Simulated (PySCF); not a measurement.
Write Cartesian coordinates for InChI=1S/C6H3N/c1-2-3-4-5-6-7/h1H,3H2 as optimised with PBE0-D3(BJ)/def2-SVP.

```
atom  x, y, z in Å
C1    -1.4529    2.2918    0.0256
C2    -1.2931    1.1060    0.1957
C3    -1.1029   -0.3281    0.4022
C4     0.2895   -0.7502    0.3088
C5     1.4466   -1.1109    0.2347
C6     2.7556   -1.5238    0.1530
N7     3.8613   -1.8769    0.0856
H8    -1.5976    3.3457   -0.1257
H9    -1.6970   -0.8946   -0.3372
H10   -1.4964   -0.6186    1.3928
```

Any rigid rotation of these coordinates is as good. Atoms count from 1 in this order. The 5 C–C bonds span 1.209 Å (C1≡C2, drawn triple) to 1.461 Å (C2–C3, drawn single), a spread of 0.252 Å. The 7 heavy atoms lie in one plane (0.001 Å rms).

Bonds between heavy atoms (Å): C1≡C2 1.209, C2–C3 1.461, C3–C4 1.458, C4≡C5 1.214, C5–C6 1.375, C6≡N7 1.163.

Computed, not measured: PBE0-D3(BJ)/def2-SVP geometry optimisation, gas phase (PySCF).

Point group: Cs (every atom within 0.08 Å of its image). Stationary, but not proved a minimum.

The PBE0-D3(BJ)/def2-SVP geometry optimisation behind this (10 atoms in its input) took 26 s on one thread (processor not recorded).
